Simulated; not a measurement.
Reactions of Cl$_{2}$GeH$_{2}$S$_{2}$, SMILES `[SH][Ge]([SH])([Cl])[Cl]`.

Program: an electronic-structure code. Geometries: PBE0-D4/def2-TZVP. ΔE: electronic, gas phase. CCSD(T)/CBS adds triple-zeta CCSD(T) − MP2 to the extrapolated MP2 energy (def2 sets, frozen cores). This one scheme is used for every species, atoms too. DFT in def2-TZVPP. Open shells (•) are unrestricted, without spin–orbit coupling. Spin–orbit coupling would lower the free atoms: a little for Cl, S; clearly for Ge. For Ge outer-core shells are correlated without core-valence functions, so the limit isn't a true one: a few kJ/mol of doubt a bond, and 10 to 20 or more in all where bonds break to atoms. Scalar relativity is left out up to krypton. One conformer a species, not always the lowest.

| reaction | B2PLYP (eV) | ωB97X-V (eV) | r2SCAN-D4 (eV) |
| --- | --- | --- | --- |
| `[SH][Ge]([SH])([Cl])[Cl]` + CH₃OH → `C[O][Ge]([SH])([Cl])[Cl]` + H₂S | 0.05 | 0.03 | 0.07 |
| `[SH][Ge]([SH])([Cl])[Cl]` + H₂ → `[SH][GeH]([Cl])[Cl]` + H₂S | 0.27 | 0.28 | 0.37 |
| `[SH][Ge]([SH])([Cl])[Cl]` → Cl₂ + `[SH][Ge][SH]` | 3.61 | 3.88 | 3.81 |
| `[SH][Ge]([SH])([Cl])[Cl]` → `[Cl][Ge][Cl]` + `SS` | 1.77 | 2.00 | 1.99 |
| `[SH][Ge]([SH])([Cl])[Cl]` + H₂S → `[SH][Ge]([SH])([SH])[Cl]` + HCl | 0.22 | 0.23 | 0.20 |
| `[SH][Ge]([SH])([Cl])[Cl]` + HCl → `[SH][Ge]([Cl])([Cl])[Cl]` + H₂S | -0.21 | -0.22 | -0.19 |
| `[SH][Ge]([SH])([Cl])[Cl]` + CH₄ → `[CH3][Ge]([SH])([Cl])[Cl]` + H₂S | 0.51 | 0.49 | 0.55 |
| `[SH][Ge]([SH])([Cl])[Cl]` + H–F → `[F][Ge]([SH])([Cl])[Cl]` + H₂S | -0.18 | -0.20 | -0.15 |
| `[SH][Ge]([SH])([Cl])[Cl]` → 2 Cl• + Ge• + 2 H• + 2 S• | 20.18 | 21.04 | 21.07 |
| `[SH][Ge]([SH])([Cl])[Cl]` → `[SH][Ge]([Cl])[Cl]`• + `[SH]`• | 3.12 | 3.37 | 3.17 |

Give the CCSD(T)/CBS values in the same order. (An estimate is asked.)

The program gave: 0.06, 0.32, 3.69, 1.92, 0.18, -0.17, 0.48, -0.05, 20.84, 3.43 eV.

Largest T1 diagnostic: 0.014, for `[SH][Ge][SH]`.

Wall times of runs on species here (2 to 10 atoms): PBE0-D4/def2-TZVPP single point (19 runs), 0.05 to 17 s each on 2 to 4 threads; PBE0-D4/def2-TZVP vibrational analysis (16 runs), 0.15 s to 6.2 min each on 2 to 4 threads, plus one NVIDIA H100 GPU for one of the runs. They ran on various AMD EPYC, Arm Neoverse and Intel Xeon processors (where recorded). Some hosts and some GPUs were shared with other jobs. The program was a development build.
